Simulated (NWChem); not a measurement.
System: C$_{4}$H$_{10}$N, doublet; SMILES CC([NH])(C)C

NWChem input:

```
start job
memory heap 200 mb stack 900 mb global 1100 mb
geometry units angstroms noautoz
  C     -0.542971     1.407131    -0.277966
  C     -0.037335    -0.011411     0.076683
  C      1.306517    -0.281992    -0.641051
  C     -1.079944    -1.066667    -0.328660
  N      0.163007    -0.103956     1.517188
  H     -0.758224     1.479135    -1.350675
  H     -1.461669     1.639297     0.271356
  H      0.207824     2.167515    -0.030512
  H      1.695481    -1.270779    -0.375553
  H      1.172123    -0.247337    -1.728716
  H      2.058254     0.468582    -0.367918
  H     -0.734587    -2.068693    -0.052924
  H     -2.027825    -0.884829     0.189014
  H     -1.264933    -1.047524    -1.408891
  H      0.859382     0.622638     1.753344
end
basis spherical
  * library def2-tzvp
end
dft
  odft
  mult 2
  xc pbe0
  iterations 150
  semidirect filesize 400000000
  mulliken
end
task dft energy
```

Geometry: optimised at B3LYP/6-31G* (spherical d), spin-unrestricted. No stability test was run on the SCF state.

Task: Give the results of this calculation. (PBE0/def2-TZVP, spin-unrestricted.) Quantities: energy (Ha); highest occupied level (eV); lowest empty minus highest occupied level, either spin (eV); dipole (D); <S²>.

Result: 
| Quantity | Value |
|---|---|
| energy (Ha) | -212.95 |
| highest occupied level (eV) | -7.56 |
| lowest empty minus highest occupied level, either spin (eV) | 5.46 |
| dipole (D) | 1.89 |
| <S²> | 0.754 |
